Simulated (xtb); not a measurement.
xtb input (GFN2-xTB):

```bash
xtb mol.xyz --gfn 2 --sp --chrg 0 --uhf 2
```
mol.xyz:
```
9

C     -0.73835824     0.94055446    -0.00180114
C     -1.07747002    -0.42740215     0.05139294
N      0.00043692    -1.20194698     0.03605835
N      1.02990488    -0.33981622    -0.02666397
C      0.63747667     0.95562298    -0.05149796
H     -1.39836713     1.79005718    -0.00367387
H     -2.05658913    -0.87574710     0.09989422
H      1.96751775    -0.70002008    -0.04941269
H      1.34515549     1.76540063    -0.10113137
```

Output:

```
           -------------------------------------------------
          |                Calculation Setup                |
           -------------------------------------------------

           -------------------------------------------------
          |                 G F N 2 - x T B                 |
           -------------------------------------------------

        Reference                      10.1021/acs.jctc.8b01176
      * Hamiltonian:
        H0-scaling (s, p, d)           1.850000    2.230000    2.230000
        zeta-weighting                 0.500000
      * Dispersion:
        s8                             2.700000
        a1                             0.520000
        a2                             5.000000
        s9                             5.000000
      * Repulsion:
        kExp                           1.500000    1.000000
        rExp                           1.000000
      * Coulomb:
        alpha                          2.000000
        third order                    shell-resolved
        anisotropic                    true
        a3                             3.000000
        a5                             4.000000
        cn-shift                       1.200000
        cn-exp                         4.000000
        max-rad                        5.000000

          ...................................................
          :                      SETUP                      :
          :.................................................:
          :  # basis functions                  24          :
          :  # atomic orbitals                  24          :
          :  # shells                           14          :
          :  # electrons                        26          :
          :  max. iterations                   250          :
          :  Hamiltonian                  GFN2-xTB          :
          :  restarted?                      false          :
          :  GBSA solvation                  false          :
          :  PC potential                    false          :
          :  electronic temp.          300.0000000     K    :
          :  accuracy                    1.0000000          :
          :  -> integral cutoff          0.2500000E+02      :
          :  -> integral neglect         0.1000000E-07      :
          :  -> SCF convergence          0.1000000E-05 Eh   :
          :  -> wf. convergence          0.1000000E-03 e    :
          :  Broyden damping             0.4000000          :
          :  net charge                          0          :
          :  unpaired electrons                  2          :
          ...................................................

 iter      E             dE          RMSdq      gap      omega  full diag
   1    -14.2416322 -0.142416E+02  0.345E+00    0.61       0.0  T
   2    -14.2288225  0.128098E-01  0.421E+00    1.56       1.0  T
   3    -14.2716264 -0.428039E-01  0.340E+00    1.23       1.0  T
   4    -14.2270116  0.446148E-01  0.372E+00    1.55       1.0  T
   5    -14.2674619 -0.404503E-01  0.255E+00    1.43       1.0  T
   6    -14.2634275  0.403446E-02  0.284E+00    1.25       1.0  T
   7    -14.2872853 -0.238579E-01  0.166E+00    1.28       1.0  T
   8    -14.2877102 -0.424825E-03  0.141E+00    1.25       1.0  T
   9    -14.2844399  0.327031E-02  0.158E+00    1.22       1.0  T
  10    -14.2872720 -0.283209E-02  0.131E+00    1.23       1.0  T
  11    -14.2913892 -0.411721E-02  0.697E-01    1.22       1.0  T
  12    -14.2893636  0.202557E-02  0.965E-01    1.23       1.0  T
  13    -14.2942785 -0.491491E-02  0.340E-01    1.24       1.0  T
  14    -14.2947429 -0.464367E-03  0.164E-01    1.24       1.0  T
  15    -14.2948968 -0.153954E-03  0.508E-02    1.24       1.0  T
  16    -14.2949058 -0.895548E-05  0.246E-02    1.24       1.4  T
  17    -14.2949087 -0.295765E-05  0.113E-02    1.24       2.9  T
  18    -14.2949095 -0.769209E-06  0.349E-04    1.24      95.5  T
  19    -14.2949095  0.424530E-08  0.925E-04    1.24      36.0  T

   *** convergence criteria satisfied after 19 iterations ***

         #    Occupation            Energy/Eh            Energy/eV
      -------------------------------------------------------------
         1        2.0000           -0.6874119             -18.7054
       ...           ...                  ...                  ...
         8        2.0000           -0.4874622             -13.2645
         9        2.0000           -0.4806203             -13.0783
        10        2.0000           -0.4627988             -12.5934
        11        1.7756           -0.4047520             -11.0139
        12        1.7095           -0.4044222             -11.0049
        13        1.5150           -0.4036308             -10.9834
        14        1.0000           -0.2097664              -5.7080 (HOMO)
        15                         -0.1642804              -4.4703 (LUMO)
        16                          0.0176401               0.4800
        17                          0.1167055               3.1757
        18                          0.1335956               3.6353
        19                          0.1891075               5.1459
       ...                                ...                  ...
        24                          0.6600626              17.9612
      -------------------------------------------------------------
                  HL-Gap            0.0454860 Eh            1.2377 eV
             Fermi-level           -0.2952987 Eh           -8.0355 eV

 transition dipole moment (au) for excitation:          13          14
     X       Y       Z
  -0.0185  -1.2292   0.0376  total (au/Debye):    1.230   3.126
 dE (eV)             :    5.275
 oscillator strength :  0.27649E+00

 SCC (total)                   0 d,  0 h,  0 min,  0.005 sec
 SCC setup                      ...        0 min,  0.000 sec (  1.537%)
 Dispersion                     ...        0 min,  0.000 sec (  0.613%)
 classical contributions        ...        0 min,  0.000 sec (  0.192%)
 integral evaluation            ...        0 min,  0.000 sec ( 10.204%)
 iterations                     ...        0 min,  0.003 sec ( 55.272%)
 molecular gradient             ...        0 min,  0.001 sec ( 20.887%)
 printout                       ...        0 min,  0.001 sec ( 11.176%)

         :::::::::::::::::::::::::::::::::::::::::::::::::::::
         ::                     SUMMARY                     ::
         :::::::::::::::::::::::::::::::::::::::::::::::::::::
         :: total energy             -14.090650565610 Eh    ::
         :: gradient norm              0.146954754126 Eh/a0 ::
         :: HOMO-LUMO gap              1.237736777640 eV    ::
         ::.................................................::
         :: SCC energy               -14.294908417434 Eh    ::
         :: -> isotropic ES            0.006849861505 Eh    ::
         :: -> anisotropic ES          0.002917021872 Eh    ::
         :: -> anisotropic XC          0.010655836197 Eh    ::
         :: -> dispersion             -0.004885904990 Eh    ::
         :: repulsion energy           0.204257851824 Eh    ::
         :: add. restraining           0.000000000000 Eh    ::
         :: total charge               0.000000000301 e     ::
         :::::::::::::::::::::::::::::::::::::::::::::::::::::

           -------------------------------------------------
          |                Property Printout                |
           -------------------------------------------------

    * Orbital Energies and Occupations

         #    Occupation            Energy/Eh            Energy/eV
      -------------------------------------------------------------
         1        2.0000           -0.6874119             -18.7054
         2        2.0000           -0.6337586             -17.2454
         3        2.0000           -0.6281525             -17.0929
         4        2.0000           -0.5799312             -15.7807
         5        2.0000           -0.5702735             -15.5179
         6        2.0000           -0.5428605             -14.7720
         7        2.0000           -0.5267582             -14.3338
         8        2.0000           -0.4874622             -13.2645
         9        2.0000           -0.4806203             -13.0783
        10        2.0000           -0.4627988             -12.5934
        11        1.7756           -0.4047520             -11.0139
        12        1.7095           -0.4044222             -11.0049
        13        1.5150           -0.4036308             -10.9834
        14        1.0000           -0.2097664              -5.7080 (HOMO)
        15                         -0.1642804              -4.4703 (LUMO)
        16                          0.0176401               0.4800
        17                          0.1167055               3.1757
        18                          0.1335956               3.6353
        19                          0.1891075               5.1459
        20                          0.2294512               6.2437
        21                          0.2606289               7.0921
        22                          0.4194505              11.4138
        23                          0.4349044              11.8344
        24                          0.6600626              17.9612
      -------------------------------------------------------------
                  HL-Gap            0.0454860 Eh            1.2377 eV
             Fermi-level           -0.2952987 Eh           -8.0355 eV

     #   Z          covCN         q      C6AA      α(0)
     1   6 C        3.013    -0.039    28.946     8.825
     2   6 C        3.120     0.019    27.416     8.575
     3   7 N        1.971    -0.177    25.611     7.505
     4   7 N        3.009    -0.040    22.005     6.967
     5   6 C        2.996    -0.017    28.431     8.747
     6   1 H        0.926     0.040     2.449     2.447
     7   1 H        0.926     0.033     2.542     2.493
     8   1 H        0.860     0.149     1.407     1.858
     9   1 H        0.926     0.032     2.556     2.500

 Mol. C6AA /au·bohr⁶  :        999.085767
 Mol. C8AA /au·bohr⁸  :      23127.285926
 Mol. α(0) /au        :         49.918467

Wiberg/Mayer (AO) data.
largest (>0.10) Wiberg bond orders for each atom

 ---------------------------------------------------------------------------
     #   Z sym  total        # sym  WBO       # sym  WBO       # sym  WBO
 ---------------------------------------------------------------------------
     1   6 C    3.737 --     2 C    1.388     5 C    1.280     6 H    0.971
     2   6 C    3.701 --     1 C    1.388     3 N    1.164     7 H    0.968
                             5 C    0.140
     3   7 N    2.435 --     2 C    1.164     4 N    1.151
     4   7 N    3.273 --     3 N    1.151     5 C    1.107     8 H    0.948
     5   6 C    3.543 --     1 C    1.280     4 N    1.107     9 H    0.969
                             2 C    0.140
     6   1 H    0.994 --     1 C    0.971
     7   1 H    0.997 --     2 C    0.968
     8   1 H    0.976 --     4 N    0.948
     9   1 H    0.998 --     5 C    0.969
 ---------------------------------------------------------------------------

Topologies differ in total number of bonds
Writing topology from bond orders to xtbtopo.mol

molecular dipole:
                 x           y           z       tot (Debye)
 q only:        0.319       0.302      -0.020
   full:        0.464       0.490      -0.031       1.717
molecular quadrupole (traceless):
                xx          xy          yy          xz          yz          zz
 q only:        2.838      -0.697      -1.369      -0.133       0.022      -1.469
  q+dip:        4.841      -0.760      -1.894      -0.256      -0.005      -2.946
   full:        4.468      -0.837      -2.415      -0.209       0.041      -2.053

           -------------------------------------------------
          | TOTAL ENERGY              -14.090650565610 Eh   |
Note: The following floating-point exceptions are signalling: IEEE_UNDERFLOW_FLAG IEEE_DENORMAL
normal termination of xtb
          | GRADIENT NORM               0.146954754126 Eh/α |
          | HOMO-LUMO GAP               1.237736777640 eV   |
           -------------------------------------------------

------------------------------------------------------------------------
------------------------------------------------------------------------
 total:
 SCF:
```
